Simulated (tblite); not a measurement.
C₇H₁₅AsO.
Structure used (GFN2-xTB), in Å, numbered top down from 1:
```
atom  x, y, z in Å
C1     1.9707    1.3603   -0.9398
C2     1.6879   -0.0218   -0.3451
C3     2.9392   -0.6025    0.3059
O4     0.6844    0.0519    0.6562
C5    -0.6481   -0.0480    0.2021
C6    -1.5743    0.6194    1.2182
C7    -3.0169    0.3826    0.7873
As8   -3.0835   -1.3988   -0.1222
C9    -1.1217   -1.4962    0.0673
H10    2.3615    2.0190   -0.1684
H11    1.0596    1.8009   -1.3389
H12    2.6987    1.2797   -1.7426
H13    1.3556   -0.6972   -1.1490
H14    3.7412   -0.6785   -0.4233
H15    3.2560    0.0407    1.1222
H16    2.7259   -1.5894    0.7077
H17   -0.7616    0.4628   -0.7683
H18   -1.3430    1.6821    1.3007
H19   -1.3784    0.1596    2.1889
H20   -3.6874    0.4031    1.6495
H21   -3.3527    1.1555    0.0928
H22   -3.0082   -0.8134   -1.5200
H23   -0.8681   -2.0369    0.9837
H24   -0.6486   -2.0151   -0.7688
```

Method: GFN2-xTB as coded in tblite; computed harmonic values from a numerical Hessian at the method's own geometry, unscaled. Against measured fundamentals such values can be off by several per cent, at times by over 20. Modes of hydrogen on arsenic can be 10 to 20 % off. One conformer, not necessarily the lowest.

Harmonic wavenumbers (cm⁻¹): 37.4, 49.9, 83.6, 122.3, 169.2, 197.2, 208.3, 254.5, 349.2, 353.2, 400.5, 430.4, 483.3, 519.7, 597.8, 634.1, 682.6, 694.3, 815.4, 847.0, 879.6, 901.4, 933.8, 953.5, 960.4, 971.7, 1031.6, 1036.1, 1078.0, 1096.0, 1137.3, 1149.8, 1169.5, 1174.8, 1181.8, 1199.9, 1238.5, 1280.5, 1313.3, 1315.1, 1320.3, 1344.8, 1393.1, 1405.1, 1452.0, 1461.1, 1475.0, 1488.2, 1489.6, 1494.4, 1501.1, 1833.6, 2826.2, 2848.3, 2936.2, 2941.1, 2955.7, 2958.5, 2976.9, 2989.6, 3029.7, 3039.7, 3043.2, 3044.5, 3046.9, 3052.1.

A = 2698, B = 492.4, C = 461.2 MHz; mass 190.034 u (most abundant isotopes); point group C1, symmetry number 1.

Task: What is the zero-point energy?

Result: ½Σν̃ = 44640 cm⁻¹ = 534.01 kJ/mol.

Task: Give the ideal-gas entropy at 500 K and 1 bar in the rigid-rotor, harmonic-oscillator model (classical rotation).

Result: Translation 185.04, rotation 134.65, vibration 245.91: S = 565.6 J/(mol K).

Task: And Cp and H(500 K) − H(0)?

Result: Cp = 284.14 J/(mol K), of which vibrations give 250.88 (their classical limit is 66 R = 548.8); H(500 K) − H(0) = 79.54 kJ/mol without the zero-point energy, 62.91 from vibrations.

Task: What must be added to the electronic energy to get the Gibbs energy at 500 K and 1 bar?

Result: ZPE + [H(500 K) − H(0)] − T·S = 534.01 + 79.54 − 282.80 = 330.75 kJ/mol.

Task: Blend soft modes into free rotors: weight 1/[1 + (100 cm⁻¹/ν̃)⁴] for the oscillator and the rest for a rotor with moment μB/(μ + B), μ = h/(8π²ν), B = 10⁻⁴⁴ kg m². What vibrational entropy results?

Result: 225.14 J/(mol K) in place of 245.91, which changes −T·S at 500 K by +10.38 kJ/mol.

Hindered rotation and anharmonicity are outside this model. Other conformers, if any are populated, would add a mixing term that is left out. The structure is chiral; the term R ln 2 for an equal mix with its mirror image is left out.

The GFN2-xTB harmonic vibrations run behind this (24 atoms in its input) took 2 s on one thread of Arm Neoverse N1. The host was shared, so the time is rough.
